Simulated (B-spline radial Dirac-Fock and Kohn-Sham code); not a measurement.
## X-ray scattering factor of Eu⁴⁺

System: the Eu⁴⁺ ion, 1s2 2s2 2p6 3s2 3p6 3d10 4s2 4p6 4d10 4f5 5s2 5p6.

Input of the calculation (task.json; shells as n, l, electrons):

```json
{"items": [{
  "Z": 63,
  "q": 4,
  "cfg": [[1, 0, 2], [2, 0, 2], [2, 1, 6], [3, 0, 2], [3, 1, 6], [3, 2, 10], [4, 0, 2], [4, 1, 6], [4, 2, 10], [4, 3, 5], [5, 0, 2], [5, 1, 6]],
  "A": 153,
  "rrms": 5.1115,
  "do": ["scatter"],
  "s": [0.0, 0.06, 0.08, 0.1, 0.12, 0.15, 0.18, 0.22, 0.27, 0.33, 0.41, 0.51, 0.62, 0.77, 0.94, 1.16, 1.43, 1.75, 2.16, 2.65, 3.26, 4.01, 4.94],
  "pz": [0, 0.1, 0.2, 0.3, 0.4, 0.5, 0.6, 0.8, 1.0, 1.2, 1.4, 1.6, 1.8, 2.0, 2.5, 3.0, 4.0, 5.0, 7.0, 10.0, 15.0, 20.0, 30.0, 40.0, 60.0, 100.0],
  "hv_scatter": [1000, 2000, 5000, 17479.3, 20000, 50000, 100000, 500000]
}]}
```

Run with: `python xray_run.py task.json out`

Calculated with a radial finite-basis atomic code, using relativistic Hartree-Fock (Dirac-Fock) wave functions, averaged over the configuration. f₀ is the Fourier transform of the spherical electron density, S the Waller-Hartree incoherent function, and s = sin θ/λ.

```
s (Å⁻¹)      f₀       S
      0  59.000   0.000
   0.06  58.154   0.864
   0.08  57.519   1.487
    0.1  56.731   2.231
   0.12  55.807   3.065
   0.15  54.215   4.419
   0.18  52.440   5.827
   0.22  49.911   7.700
   0.27  46.695   9.964
   0.33  43.017  12.534
   0.41  38.680  15.648
   0.51  34.186  18.937
   0.62  30.131  21.940
   0.77  25.634  25.519
   0.94  21.734  29.162
   1.16  18.293  33.294
   1.43  15.594  37.381
   1.75  13.141  40.897
   2.16  10.307  44.096
   2.65   7.672  46.928
   3.26   5.807  49.557
   4.01   4.739  51.890
   4.94   3.867  53.898
```

f₀ starts at the number of electrons, 59, and has fallen to half at s ≈ 0.64 Å⁻¹. The sum of ⟨r²⟩ over the electrons is 32.51 bohr².
